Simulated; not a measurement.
Results of a calculation; reference values are marked as such.
Sg II, configuration [Rn] 5f14 6d3 7s2.

Code: a radial shooting solver on a logarithmic mesh with Libxc functionals. Model: Dirac Kohn-Sham, PBEsol, spin-unpolarised, spherical densities, point nucleus; open shells fill j = l - 1/2 first.

Energy parts (hartree):
| part | energy |
|---|---|
| total | -40818.6402 |
| kinetic | 55830.1216 |
| electron-nucleus | -110809.4947 |
| Hartree | 14781.3379 |
| exchange-correlation | -620.6050 |

Orbitals (lengths in bohr, moments of r in powers of bohr; r(max) is where P^2 peaks; r(90%) holds 90 % of the orbital's charge):
orbital  occ.  eigenvalue (hartree)    r(max)       <r^4>  r(90%)
1s1/2       2             -6096.613  0.006026   8.686e-08  0.0204
2s1/2       2             -1206.635   0.03828  0.00001086  0.0715
2p1/2       2             -1167.267   0.02593   5.911e-06  0.0610
2p3/2       4             -873.5564   0.03693  0.00001510  0.0775
3s1/2       2             -318.0188    0.1095   0.0003888   0.174
3p1/2       2             -300.4267    0.1004   0.0003213   0.167
3p3/2       4             -230.2794    0.1219   0.0006326   0.197
3d3/2       4             -204.6352   0.09255   0.0003855   0.175
3d5/2       6             -191.8964   0.09794   0.0004609   0.183
4s1/2       2             -87.90962    0.2425    0.007425   0.362
4p1/2       2             -79.73256    0.2376    0.007316   0.361
4p3/2       4             -60.19521    0.2775     0.01320   0.418
4d3/2       4             -47.94356    0.2636     0.01281   0.417
4d5/2       6             -44.62748    0.2742     0.01485   0.432
4f5/2       6             -28.49211    0.2262     0.01286   0.419
4f7/2       8             -27.54050    0.2307     0.01378   0.426
5s1/2       2             -21.54944    0.4876      0.1138   0.712
5p1/2       2             -18.07472    0.4954      0.1285   0.735
5p3/2       4             -12.73738    0.5727      0.2346   0.854
5d3/2       4              -7.81858    0.5985      0.3355   0.936
5d5/2       6              -7.04676    0.6216      0.3962   0.976
6s1/2       2              -3.63699    0.9983       2.424    1.53
6p1/2       2              -2.52154     1.067       3.612    1.69
6p3/2       4              -1.59408     1.277       8.212    2.08
5f5/2       6              -1.45401    0.6981       1.387    1.32
5f7/2       8              -1.31812    0.7127       1.580    1.36
7s1/2       2              -0.51632     2.453       114.8    4.04
6d3/2       3              -0.45664     1.656       46.31    3.21
6d5/2       0              -0.39930     1.766       62.53    3.46

The highest occupied level is 6d3/2 at -12.426 eV. Summed over all electrons, <r^2> = 71.49 bohr^2, which gives a Langevin (diamagnetic) susceptibility term of -56.6 x 10^-6 cm^3/mol. The density falls to 0.001 e/bohr^3 at r = 4.42 bohr. For comparison, the ionisation energy in NIST's Atomic Spectra Database is 17.1 eV (semi-empirical). In exact Kohn-Sham theory the highest level is minus the ionisation energy, but local and semilocal functionals leave it too shallow, through self-interaction and a potential that decays too fast; potentials with the right tail come closer.

Beside tabulated values, note that spin-unpolarised runs miss the spin-polarisation part of the exchange energy of open shells.

The calculation behind this needed 0.28 s on one thread (processor not recorded).
